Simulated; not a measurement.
Input (RPA@PBE/cc-pV(T+d)Z): A basis named .json is the Basis Set Exchange file of that set.

Input:
```yaml
crystal:
  periodic: [false, false, false]
  atoms:
    - {symbol: N, position_ang: [-0.00000000, -0.00000000, -1.03778016]}
    - {symbol: S, position_ang: [0.00000000, 0.00000000, 0.45402882]}
basis:
  gaussian:
    orbitals: cc-pV_T+d_Z.json
hamiltonian:
  xc: pbe
magnetization: {spin_polarized: true, initial_magnetization: 1}
correlation: {method: rpa, electrons: outside_noble_gas}
```

End of the output:

```
integrals: 0.02 GiB planned
412 factors; integrals over basis functions are off by at most 8.1e-4 eV
mean field: 0.14 GiB planned
mean field evaluation 1: about -12307.8706 eV, gradient 4.9e1 eV
mean field evaluation 2: about -12307.8661 eV, gradient 4.9e1 eV
mean field evaluation 4: about -12317.3883 eV, gradient 1.2e1 eV
mean field evaluation 8: about -12317.9880 eV, gradient 1.8e-1 eV
mean field evaluation 16: about -12317.9882 eV, gradient 1.4e-4 eV
mean field evaluation 32: about -12301.9789 eV, gradient 1.6e1 eV
mean field -12317.98818918 eV, -452.6777165199 hartree, gradient 2.2e-6 eV, S^2 0.753394; 1 other end points of the search recorded, 0 dependent functions left out
6 core orbitals not correlated
reference -12297.49283737 eV, -451.9245262333 hartree; 6, 5 occupied and 57, 58 virtual orbitals, 412 factors
Total energy: -12312.94660171 eV, -452.4924415979 hartree
```
